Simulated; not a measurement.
A set of 12 reactions (group exchange), with CCSD(T)/CBS values in kJ/mol:

```
                                                                       reaction      ΔE
                           `N=[C](S)[SnH3]` + `CCC` → `C[CH](C)[SnH3]` + `N=CS`     4.8
                 `C[SiH2][SiH2]O` + `C=C(Cl)CC` → `C[SiH](Cl)[SiH2]O` + `C=CCC`  -150.0
              `CSC([SiH3])S` + `[SiH3]B[SiH3]` → `[SiH3]B[SiH2][SiH3]` + `CSCS`   -22.8
`O[SiH](O)N[SiH](Cl)Cl` + `CC(C)C(C)O` → `O[SiH](O)N[SiH](O)Cl` + `CC(C)C(C)Cl`   -41.3
                  `O[SiH2]F` + `[SiH3]/C=C\CCl` → `O[SiH2]/C=C/[SiH3]` + `FCCl`   207.6
        `[CH3][GeH2][GeH3]` + `[SiH3][GeH3]` → `[GeH3][SiH2][GeH2][GeH3]` + CH₄   -49.9
                              `COC(N)N` + `C#CC(C)C` → `C#CC(C)(C)C` + `NC(N)O`   -49.3
            `C[SiH](C)[SiH2]Cl` + `FC(Cl)Br` → `C[SiH](F)[SiH2]Cl` + `CC(Cl)Br`  -189.8
                                `[SiH3]NBS` + `CC(F)F` → `FBN[SiH3]` + `CC(F)S`   -64.9
                              `C#CCCCCCCC` + `C=CSC` → `C#CC(=C)SC` + `CCCCCCC`   -11.7
              `F[SiH](Br)N[SiH3]` + `CNC(C)O` → `CN[SiH](F)Br` + `CC(O)N[SiH3]`    13.8
                              `N=CBO` + `FC[O][SnH3]` → `OB[O][SnH3]` + `N=CCF`  -158.6
```

Isolated molecules relaxed with PBE0-D4/def2-TZVP; ΔE leaves out vibrations. CCSD(T)/CBS is the MP2 limit (def2-TZVPP, def2-QZVPP) plus CCSD(T) − MP2 in def2-TZVPP, frozen cores. This one scheme is used for every species. Double bonds are as drawn, so ΔE can hold a change between cis and trans. DFT in def2-TZVPP. B3LYP here is the variant with VWN-RPA as its local correlation; programs differ in this. def2 core potentials past Kr. For Br, Ge, Sn outer-core shells are correlated without core-valence functions, which leaves a few kJ/mol of doubt a bond. Scalar relativity is left out up to krypton. One conformer a species, not always the lowest.

(1) Give the mean, mean absolute and largest difference (level minus CCSD(T)/CBS, kJ/mol) for: PBE-D4, B3LYP-D4, ωB97M-V, B2PLYP, PBE, PBE0, B3LYP, MP2/def2-TZVPP, CCSD/def2-TZVPP, HF/def2-QZVPP, MP2/def2-QZVPP, SCS-MP2/def2-QZVPP, MP2/CBS(def2), CCSD/CBS(def2). (Estimate.)

The largest T1 diagnostic in the set is 0.015, for `[SiH3]B[SiH2][SiH3]` (customary mark 0.02).

CCSD(T)/CBS is a level of theory with its own doubt, and the functionals carry their triple-zeta basis error, so these figures describe this set and don't rank the functionals.

Results:

(1) The calculation gave: 
| level | mean | mean absolute | largest |
| --- | --- | --- | --- |
| PBE-D4 | 1.4 | 11.0 | 29.1 |
| B3LYP-D4 | 0.7 | 5.3 | 12.8 |
| ωB97M-V | 1.9 | 3.8 | 12.8 |
| B2PLYP | 1.1 | 3.2 | 8.7 |
| PBE | 2.2 | 11.0 | 27.7 |
| PBE0 | 1.5 | 7.5 | 18.5 |
| B3LYP | 2.0 | 6.4 | 16.1 |
| MP2/def2-TZVPP | -0.5 | 3.5 | 6.3 |
| CCSD/def2-TZVPP | 1.3 | 2.4 | 5.2 |
| HF/def2-QZVPP | 2.5 | 8.2 | 18.6 |
| MP2/def2-QZVPP | -1.3 | 4.2 | 9.6 |
| SCS-MP2/def2-QZVPP | 0.2 | 3.0 | 7.7 |
| MP2/CBS(def2) | -1.8 | 4.7 | 10.5 |
| CCSD/CBS(def2) | 0.0 | 1.8 | -3.4 |

Wall-clock times of runs on species here (5 to 25 atoms): PBE-D4/def2-TZVPP single point (48 runs), 0.3 to 8 s each on 2 to 4 threads, plus one NVIDIA H100 GPU for 9 of the runs; B3LYP-D4/def2-TZVPP single point (48 runs), 0.4 to 9 s each on 2 to 4 threads, plus one NVIDIA H100 GPU for 9 of the runs; CCSD(T)/def2-QZVPP single point (3 runs), 4.8 to 20 s each on 2 to 4 threads, plus one NVIDIA H100 GPU for one of the runs; wB97M-V/def2-TZVPP single point (48 runs), 0.9 to 20 s each on 2 to 4 threads, plus one NVIDIA H100 GPU for 9 of the runs; PBE0-D4/def2-TZVP relaxation (47 runs), 0.85 s to 2.3 min each on 2 to 4 threads, plus one NVIDIA H100 GPU for 9 of the runs; PBE0-D4/def2-TZVP vibrational analysis (30 runs), 1.7 s to 5.2 min each on 2 to 4 threads, plus one NVIDIA H100 GPU for 2 of the runs. They ran on various AMD EPYC, Arm Neoverse and Intel Xeon processors (where recorded). Some hosts and some GPUs were shared, and the program was a development build.
